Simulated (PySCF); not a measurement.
**The first ionisation energy along the 6p block**

All values are computed (PySCF 2.14, energy differences of UHF-based or UKS calculations, no spin-orbit coupling). Values in eV. The last column holds reference values (NIST; (s) semi-empirical, (t) theoretical, else measured). Unmarked ones compare directly (S terms, centres of terms, or small fine structure); those marked * lie between the lowest fine-structure levels and include a spin-orbit shift.

| element | configurations | UHF | LDA | r2SCAN | SCS-MP2 (valence) | CCSD (valence) | CCSD(T) (valence) | reference |
| --- | --- | --- | --- | --- | --- | --- | --- | --- |
| Tl (aug-cc-pVQZ-PP with ECP60MDF, ECP) | [Xe] 4f14 5d10 6s2 6p1 → [Xe] 4f14 5d10 6s2 | 5.014 | 5.583 | 5.506 | 5.190 | 5.244 | 5.259 | 5.464 |
| Pb (aug-cc-pVQZ-PP with ECP60MDF, ECP) | [Xe] 4f14 5d10 6s2 6p2 → [Xe] 4f14 5d10 6s2 6p1 | 6.563 | 7.160 | 7.094 | 6.788 | 6.880 | 6.902 | 7.417 * |
| Bi (aug-cc-pVQZ-PP with ECP60MDF, ECP) | [Xe] 4f14 5d10 6s2 6p3 → [Xe] 4f14 5d10 6s2 6p2 | 8.206 | 8.753 | 8.762 | 8.470 | 8.590 | 8.618 | 7.286 * |
| Po (aug-cc-pVQZ-PP with ECP60MDF, ECP) | [Xe] 4f14 5d10 6s2 6p4 → [Xe] 4f14 5d10 6s2 6p3 | 7.264 | 8.611 | 8.257 | 8.072 | 8.113 | 8.152 | 8.418 * |
| At (aug-cc-pVQZ-PP with ECP60MDF, ECP) | [Xe] 4f14 5d10 6s2 6p5 → [Xe] 4f14 5d10 6s2 6p4 | 8.973 | 10.260 | 9.925 | 9.812 | 9.830 | 9.878 | 9.318 * |
| Rn (aug-cc-pVQZ-PP with ECP60MDF, ECP) | [Rn] → [Xe] 4f14 5d10 6s2 6p5 | 10.748 | 11.918 | 11.665 | 11.596 | 11.591 | 11.642 | 10.748 * |

For Pb, Bi, Po, At a determinant mixes LS terms or the coupling is close to jj, so these rows are model values.

"Valence" correlates the outer s and p shells and, in groups 3 to 12 and the f block, the outer d or f shell, open or full, or the next shell where the ion has no valence electron left; the wider scheme adds the next inner shell.
